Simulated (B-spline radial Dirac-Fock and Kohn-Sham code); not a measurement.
# X-ray emission lines of Md⁶⁰⁺

System: Md⁶⁰⁺, [Kr] 4d5.

The run's input, task.json:

```json
{"items": [{
  "Z": 101,
  "q": 60,
  "cfg": [[1, 0, 2], [2, 0, 2], [2, 1, 6], [3, 0, 2], [3, 1, 6], [3, 2, 10], [4, 0, 2], [4, 1, 6], [4, 2, 5]],
  "A": 258,
  "rrms": 5.8921,
  "do": ["binding"]
}]}
```

Launch: `python xray_run.py task.json out`

The computed values come from a B-spline atomic structure program: ΔSCF Dirac-Fock with Breit, self-energy and vacuum polarisation, finite nucleus, configuration average. A line energy is the difference of two single-hole energies; the list is a selection of electric-dipole transitions between resolved j subshells. Correlation and solid-state effects are left out.

```csv
line,energy (eV),wavelength (Å)
Kβ2',144705.4,0.085680
Kβ2'',144213.7,0.085973
Kβ1,140115.3,0.088487
Kβ3,138626.3,0.089438
Kα1,124180.6,0.099842
Kα2,118091.9,0.10499
Lγ3,27568.1,0.44974
Lγ2,27076.4,0.45791
Lγ5,25920.8,0.47832
Lβ3,22978.0,0.53958
Lβ1,22659.9,0.54715
Lβ4,21488.9,0.57697
Lη,20109.2,0.61656
Lβ6,19832.1,0.62517
Lα1,16853.9,0.73564
Lα2,16571.2,0.74819
Lℓ,14020.5,0.88431
Mζ1,3670.9,3.3775
Mζ2,3461.8,3.5815
```
